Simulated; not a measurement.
A geometry optimisation was started from the structure below. H7Si3 (intended: SMILES [SiH2][SiH2][SiH3]), torsions set: Si1-Si2-Si3-H8 = 120 deg, H4-Si1-Si2-Si3 = 180 deg.

```xyz
10

Si     2.1129     0.4138     0.2706
Si     0.2345    -0.7527    -0.2771
Si    -1.7706     0.2846     0.2121
H      3.4536    -0.1261     0.0158
H      2.2211     1.8392    -0.0436
H      0.1734    -1.2390    -1.6745
H      0.3353    -2.0125     0.4896
H     -2.6047     0.5103    -0.9707
H     -1.5799     1.5952     0.8375
H     -2.5757    -0.5128     1.1405
```
Charge 0, spin multiplicity 2.

Q: Where does a relaxation with B3LYP (VWN5)/def2-TZVP, unrestricted take it?

A: After 29 energy evaluations the energy has fallen by 15.35 kJ/mol and the intended bonds are there. The end point (C1): minimum. The set torsions now read 180, 176°.

Final geometry:
```xyz
10

Si     2.0757     0.2805     0.5747
Si     0.2332    -0.7202    -0.4634
Si    -1.7767     0.2981     0.2123
H      3.3832    -0.3610     0.2760
H      2.1779     1.7454     0.3449
H      0.3397    -0.6557    -1.9481
H      0.2143    -2.1555    -0.0781
H     -2.9346    -0.3416    -0.4603
H     -1.7642     1.7400    -0.1379
H     -1.9485     0.1699     1.6802
```

At the end point <S²> = 0.75. Bonds are judged by distance (1.2 times the sum of covalent radii, 1.32 for bridging hydrogen, 1.5 where pieces are held stiffly; atoms across a flat four-ring of two O, N, S or halogen bridges, and doubly bridged s-block atoms, are not joined).

The first relaxation and Hessian took roughly 11 core-minutes.
